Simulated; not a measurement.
Initial-state core-level shifts of neutral neptunium when its valence configuration changes from [Rn] 5f4 6d1 7s2. All-electron calculation, Dirac Kohn-Sham, PBE, spin-unpolarised, spherical densities, point nucleus; open shells are shared between the two j in proportion to 2j + 1. Program: a radial shooting solver on a logarithmic mesh with Libxc functionals. Shifts are changes of the shell-averaged eigenvalues in eV (positive: less bound).

| valence | 1s | 3p | 4p | 6s |
|---|---|---|---|---|
| 5f4 6d2 7s1 | +0.725 | +0.760 | +0.759 | +0.837 |
| 5f4 6d1 7s1 7p1 | -1.397 | -1.371 | -1.374 | -1.403 |
| 5f3 6d1 7s2 7p1 | -6.917 | -7.565 | -7.496 | -5.504 |
| 5f5 7s1 7p1 | +2.376 | +2.889 | +2.853 | +1.298 |
| 5f4 7s2 7p1 | -2.391 | -2.407 | -2.407 | -2.498 |
| 5f4 6d1.5 7s1.5 | +0.389 | +0.406 | +0.406 | +0.445 |
| 5f5 6d1 7p1 | +2.912 | +3.448 | +3.413 | +1.986 |
| 5f3 6d2 7s2 | -4.320 | -4.934 | -4.869 | -2.869 |
| 5f2 6d3 7s2 | -9.028 | -10.369 | -10.206 | -5.762 |

Timing: 10 timed runs behind this took 0.31 to 0.35 s of wall time each (median 0.32 s), on one thread (processor not recorded).
